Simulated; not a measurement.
Species: neutral einsteinium. Configuration: [Rn] 5f11 7s1 6d1 (not the ground configuration).

Method: Dirac Kohn-Sham, BLYP, spin-unpolarised, spherical densities, finite nucleus; open shells fill j = l - 1/2 first; Fermi nuclear charge, rms radius 5.85 fm (estimated from 0.836 A^(1/3) + 0.57 fm); computed with a radial shooting solver on a logarithmic mesh with Libxc functionals.

Energy parts (hartree):
total: -33970.9844
kinetic: 43416.1558
electron-nucleus: -89378.9236
Hartree: 12543.2362
exchange-correlation: -551.4528

Orbitals (lengths in bohr, moments of r in powers of bohr; r(90%) holds 90 % of the orbital's charge):
[
 {"orbital": "1s1/2", "occ.": "2", "eigenvalue (hartree)": "-5093.340", "r(90%)": "0.0228", "small-component weight": "1.51e-01"},
 {"orbital": "2s1/2", "occ.": "2", "eigenvalue (hartree)": "-978.7826", "r(90%)": "0.0801", "small-component weight": "3.62e-02"},
 {"orbital": "2p1/2", "occ.": "2", "eigenvalue (hartree)": "-947.7009", "r(90%)": "0.0688", "small-component weight": "3.65e-02"},
 {"orbital": "2p3/2", "occ.": "4", "eigenvalue (hartree)": "-743.7334", "r(90%)": "0.0838", "small-component weight": "2.98e-02"},
 {"orbital": "3s1/2", "occ.": "2", "eigenvalue (hartree)": "-252.6718", "r(90%)": "0.195", "small-component weight": "1.26e-02"},
 {"orbital": "3p1/2", "occ.": "2", "eigenvalue (hartree)": "-238.1359", "r(90%)": "0.187", "small-component weight": "1.26e-02"},
 {"orbital": "3p3/2", "occ.": "4", "eigenvalue (hartree)": "-190.2438", "r(90%)": "0.214", "small-component weight": "1.06e-02"},
 {"orbital": "3d3/2", "occ.": "4", "eigenvalue (hartree)": "-167.2648", "r(90%)": "0.191", "small-component weight": "1.05e-02"},
 {"orbital": "3d5/2", "occ.": "6", "eigenvalue (hartree)": "-157.9900", "r(90%)": "0.198", "small-component weight": "1.00e-02"},
 {"orbital": "4s1/2", "occ.": "2", "eigenvalue (hartree)": "-66.96424", "r(90%)": "0.407", "small-component weight": "4.70e-03"},
 {"orbital": "4p1/2", "occ.": "2", "eigenvalue (hartree)": "-60.19687", "r(90%)": "0.407", "small-component weight": "4.60e-03"},
 {"orbital": "4p3/2", "occ.": "4", "eigenvalue (hartree)": "-47.25587", "r(90%)": "0.461", "small-component weight": "3.84e-03"},
 {"orbital": "4d3/2", "occ.": "4", "eigenvalue (hartree)": "-36.53295", "r(90%)": "0.463", "small-component weight": "3.63e-03"},
 {"orbital": "4d5/2", "occ.": "6", "eigenvalue (hartree)": "-34.22252", "r(90%)": "0.479", "small-component weight": "3.45e-03"},
 {"orbital": "4f5/2", "occ.": "6", "eigenvalue (hartree)": "-20.09146", "r(90%)": "0.473", "small-component weight": "3.11e-03"},
 {"orbital": "4f7/2", "occ.": "8", "eigenvalue (hartree)": "-19.45393", "r(90%)": "0.480", "small-component weight": "3.04e-03"},
 {"orbital": "5s1/2", "occ.": "2", "eigenvalue (hartree)": "-15.26881", "r(90%)": "0.816", "small-component weight": "1.62e-03"},
 {"orbital": "5p1/2", "occ.": "2", "eigenvalue (hartree)": "-12.48468", "r(90%)": "0.847", "small-component weight": "1.52e-03"},
 {"orbital": "5p3/2", "occ.": "4", "eigenvalue (hartree)": "-9.16072", "r(90%)": "0.963", "small-component weight": "1.23e-03"},
 {"orbital": "5d3/2", "occ.": "4", "eigenvalue (hartree)": "-5.07727", "r(90%)": "1.08", "small-component weight": "1.02e-03"},
 {"orbital": "5d5/2", "occ.": "6", "eigenvalue (hartree)": "-4.58451", "r(90%)": "1.12", "small-component weight": "9.53e-04"},
 {"orbital": "5f5/2", "occ.": "6", "eigenvalue (hartree)": "-0.17495", "r(90%)": "1.87", "small-component weight": "4.87e-04"},
 {"orbital": "5f7/2", "occ.": "5", "eigenvalue (hartree)": "-0.10992", "r(90%)": "1.98", "small-component weight": "4.56e-04"},
 {"orbital": "6s1/2", "occ.": "2", "eigenvalue (hartree)": "-2.09334", "r(90%)": "1.83", "small-component weight": "3.87e-04"},
 {"orbital": "6p1/2", "occ.": "2", "eigenvalue (hartree)": "-1.27284", "r(90%)": "2.08", "small-component weight": "3.07e-04"},
 {"orbital": "6p3/2", "occ.": "4", "eigenvalue (hartree)": "-0.77136", "r(90%)": "2.53", "small-component weight": "2.08e-04"},
 {"orbital": "6d3/2", "occ.": "1", "eigenvalue (hartree)": "-0.02885", "r(90%)": "7.06", "small-component weight": "4.29e-05"},
 {"orbital": "6d5/2", "occ.": "0", "eigenvalue (hartree)": "-0.01667", "r(90%)": "8.85", "small-component weight": "3.00e-05"},
 {"orbital": "7s1/2", "occ.": "1", "eigenvalue (hartree)": "-0.14518", "r(90%)": "5.87", "small-component weight": "3.53e-05"}
]

The highest occupied level is 6d3/2 at -0.785 eV. The electron density at the nucleus is 1.121e+07 e/bohr^3. The density falls to 0.001 e/bohr^3 at r = 4.93 bohr. Summed over all electrons, <r^2> = 94.61 bohr^2, which gives a Langevin (diamagnetic) susceptibility term of -74.9 x 10^-6 cm^3/mol.

Time and hardware: the run behind this took 0.34 s of wall time on one thread (processor not recorded).
